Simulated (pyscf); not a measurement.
Elimination: H₃C–CH₂–N(CH₂–CH₃)–Ti(NH₂)(NH₂)–NH₂ → HN=Ti(NH₂)–NH₂ + H₃C–CH₂–NH–CH₂–CH₃

Gas phase, singlet surface, charge 0. Bonds broken: Ti1–N2, N7–H20. Bonds formed: N2–H20. Optimised with ωB97X-D3(BJ)/def2-SVP in PySCF.

Transition state (Å):

```xyz
25

Ti     0.2070     0.4550    -0.7258
N      0.3115    -0.2720     1.2172
C     -0.1225     0.4647     2.3981
C      0.1355     1.9642     2.2983
C      0.3145    -1.7235     1.3943
C      1.5314    -2.2415     2.1638
N      1.8899     0.8123    -0.4849
N     -0.9145     1.9562    -1.0122
N     -0.0505    -0.9791    -1.9307
H      0.4006     0.0749     3.2929
H     -1.2035     0.2908     2.5801
H      1.2036     2.1717     2.1259
H     -0.1687     2.4666     3.2299
H     -0.4328     2.4009     1.4637
H      0.2877    -2.1937     0.3998
H     -0.6169    -2.0347     1.9082
H      1.6000    -1.7992     3.1704
H      1.4864    -3.3365     2.2824
H      2.4583    -1.9943     1.6208
H      1.4540     0.2343     0.6163
H      2.8426     1.1586    -0.4447
H     -1.8838     1.9176    -1.3237
H     -0.6003     2.9236    -1.0329
H     -0.9549    -1.2520    -2.3127
H      0.6830    -1.4992    -2.4051
```

One imaginary mode, 1764i cm⁻¹; descent along it reached the two sides named, in the forms told below.

```json
[
 {"bond": "Ti1–N2", "change": "breaks", "reactant side (Å)": "1.892", "saddle": "2.077", "product side": "2.199"},
 {"bond": "N7–H20", "change": "breaks", "reactant side (Å)": "1.017", "saddle": "1.318", "product side": "3.2"},
 {"bond": "N2–H20", "change": "forms", "reactant side (Å)": "3.2", "saddle": "1.387", "product side": "1.022"}
]
```

Electronic energies relative to the reactant's lowest minimum found (kcal/mol):

```tsv
level	barrier	reaction energy	reverse barrier
ωB97X-D3(BJ)/def2-TZVP	40.7	+54.3	-13.6
PBE/def2-TZVP	35.2	+46.3	-11.0
r²SCAN/def2-TZVP	38.1	+52.0	-13.8
B3LYP-D3(BJ)/def2-TZVP	39.7	+52.9	-13.1
PBE0-D3(BJ)/def2-TZVP	37.9	+52.6	-14.7
M06-2X/def2-TZVP	41.0	+55.2	-14.2
ωB97M-D3(BJ)/def2-TZVP	39.7	+49.6	-10.0
HF/def2-TZVP	51.9	+44.4	7.5
```

With ωB97M-D3(BJ)/def2-TZVP energies and thermal terms (ideal gas, 1 atm, RRHO with modes under 100 cm⁻¹ raised to 100, one conformer, rotational symmetry number taken as 1 for every species, R ln 2 for chiral ones without a mode under 150 cm⁻¹), in kcal/mol:

| T (K) | ΔH‡ | ΔG‡ | ΔH | ΔG |
|---|---|---|---|---|
| 298 | 36.8 | 37.5 | +48.8 | +35.9 |
| 600 | 36.2 | 38.4 | +47.5 | +23.4 |
| 900 | 35.8 | 39.6 | +46.2 | +11.7 |
| 1200 | 35.4 | 40.9 | +45.0 | +0.4 |

On the product side the descent ends in an adduct with a N–Ti contact, 40.4 kcal/mol under the separated species and 26.8 kcal/mol under the saddle at ωB97X-D3(BJ)/def2-TZVP. At ωB97X-D3(BJ)/def2-TZVP, PBE, r²SCAN, B3LYP-D3(BJ), PBE0-D3(BJ), M06-2X, ωB97M-D3(BJ) the saddle lies under the separated products, which points to a path from their complex (located at ωB97X-D3(BJ) alone), and parting the products costs more than the saddle. What is counted as broken (N–Ti) persists as a longer contact in the product adduct; parting that adduct is a step of its own. At the saddle there is also a short H–Ti contact that neither side keeps. H₃C–CH₂–NH–CH₂–CH₃ lies 6.7 kcal/mol over its isomer H₃C–CH(CH₃)–CH₂–NH₂ (electronic energy, ωB97M-D3(BJ)/def2-TZVP). One saddle was located; it need not be the lowest between these sides.
